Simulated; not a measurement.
Species: SiN, charge 0, doublet. SiN (SMILES N#[Si], doublet).
B3LYP-D3(BJ)/def2-TZVP minimum from the program:
```xyz
2

Si     0.0000     0.0000    -0.5225
N      0.0000     0.0000     1.0450
```
Charge 0, spin multiplicity 2.

Hartree-Fock and CCSD(T) correlation energies in hartree. UHF or UKS for unpaired electrons; spin-orbit terms are left out. Correlated methods leave the cores frozen. No relativity. The UHF reference of NSi (N#[Si], doublet) is spin-contaminated (<S^2> is 1.17 in all three sets). It is a local minimum, not the lowest UHF solution: in cc-pV(T+d)Z another lies at -343.30797 hartree. The one used gives the lower CCSD energy of the two.

| basis | X | E(HF) | E(corr, CCSD(T)) |
|---|---|---|---|
| cc-pV(T+d)Z | 3 | -343.30433 | -0.29886 |
| cc-pV(Q+d)Z | 4 | -343.31116 | -0.31495 |
| cc-pV(5+d)Z | 5 | -343.31265 | withheld |

Question: Fit E(corr) = E∞ + A/X³ to X = 3 and 4, predict X = 5, and compare with the run.

Answer: A = (-0.29886 - (-0.31495))/(1/27 - 1/64) = 0.7514; E∞ = -0.31495 - A/64 = -0.32669; at X = 5, E∞ + A/125 = -0.32068. The run gave -0.32089, 0.21 mEh below the prediction. The same form on X = 4 and 5 gives E∞ = -0.32712, 0.43 mEh below the first estimate.
